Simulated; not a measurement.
C2H8OSi2 can be A, `COC1[SiH2][SiH2]1`, or B, `O[Si]1([SiH3])CC1`.

Computed with an electronic-structure code on PBE0-D4/def2-TZVP structures; ΔE is electronic, products minus reactants. CCSD(T)/CBS is the MP2 limit (def2-TZVPP, def2-QZVPP) plus CCSD(T) − MP2 in def2-TZVPP, frozen cores. Functionals use def2-TZVPP. B3LYP here is the variant with VWN-RPA as its local correlation; programs differ in this. One conformer a species, not always the lowest.

(1) Which is lower in electronic energy at CCSD(T)/CBS, and by how much? (Estimate.)

(2) Give E(B) − E(A) in kJ/mol with B3LYP, PBE0-D4, HF/def2-TZVPP, B2PLYP, B3LYP-D4, r2SCAN-D4, PBE-D4. (An estimate is asked.)

Largest T1 diagnostic: 0.013.

## Answers

(1) The calculation gave: B, by 240.0 kJ/mol.

(2) The program gave: B3LYP -230.5, PBE0-D4 -229.0, HF/def2-TZVPP -245.6, B2PLYP -237.5, B3LYP-D4 -229.5, r2SCAN-D4 -233.3, PBE-D4 -218.5. None reverses the order clearly.

From PBE to PBE0 (25 % exact exchange), in def2-TZVPP and without D4, E(B) − E(A) moves by −10.3 kJ/mol.

Wall times of runs on species here (13 atoms): PBE-D4/def2-TZVPP single point (2 runs), 2.8 to 3 s each; CCSD(T)/def2-TZVPP single point (2 runs), 3.1 to 3.6 min each. They ran on 4 threads of Arm Neoverse V2 or Intel Xeon 6975P-C. The hosts were shared, and the program was a development build.
